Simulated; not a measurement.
Reactions of C$_{2}$H$_{7}$ClOSi (`OCC[SiH2]Cl`).

Calculated with an electronic-structure code (gas phase, PBE0-D4/def2-TZVP geometries, no zero-point term in ΔE). CCSD(T)/CBS is the MP2 limit (def2-TZVPP, def2-QZVPP) plus CCSD(T) − MP2 in def2-TZVPP, frozen cores. This one scheme is used for every species. Functionals use def2-TZVPP. For Br, Ge outer-core shells are correlated without core-valence functions, which leaves a few kJ/mol of doubt a bond. Scalar relativity is left out up to krypton. Each species was taken in one conformer, which may not be the lowest.

```csv
reaction,ωB97X-V (kJ/mol),PBE-D4 (kJ/mol),MP2/CBS(def2) (kJ/mol),CCSD(T)/CBS(def2) (kJ/mol)
`OCC[SiH2]Cl` + H₂O → `OCC[SiH2]O` + HCl,-2,5,5,1
`OCC[SiH2]Cl` + `[SH][GeH3]` → `Cl[SiH2][S][GeH3]` + `CCO`,-63,-66,-73,-67
`OCC[SiH2]Cl` + `C[SiH](S)Cl` → `C[SiH](Cl)S[SiH2]Cl` + `CCO`,-67,-71,-76,-70
`OCC[SiH2]Cl` + `O[SiH3]` → `OCCO[SiH3]` + `[SiH3]Cl`,70,76,86,78
`OCC[SiH2]Cl` → `CCO[SiH2]Cl`,-108,-97,-110,-108
`OCC[SiH2]Cl` → `C[Si](C)(O)Cl`,-248,-244,-267,-256
`OCC[SiH2]Cl` + `N=CBr` → `N=C(Br)CO` + `C[SiH2]Cl`,-50,-56,-55,-51
`OCC[SiH2]Cl` + `SS` → `SS[SiH2]Cl` + `CCO`,-60,-67,-69,-64
`OCC[SiH2]Cl` + CH₃OH → `COCCO` + `[SiH3]Cl`,55,61,69,63
`OCC[SiH2]Cl` + CH₄ → `CCC[SiH2]Cl` + H₂O,-31,-32,-47,-41
```

Largest T1 diagnostic: 0.011, for `SS[SiH2]Cl`.

Wall times of runs on species here: PBE0-D4/def2-TZVP vibrational analysis (18 runs), 0.8 s to 5.1 min each. They ran on 2 to 4 threads of various Arm Neoverse and Intel Xeon processors (where recorded). Some shared hosts; development build.
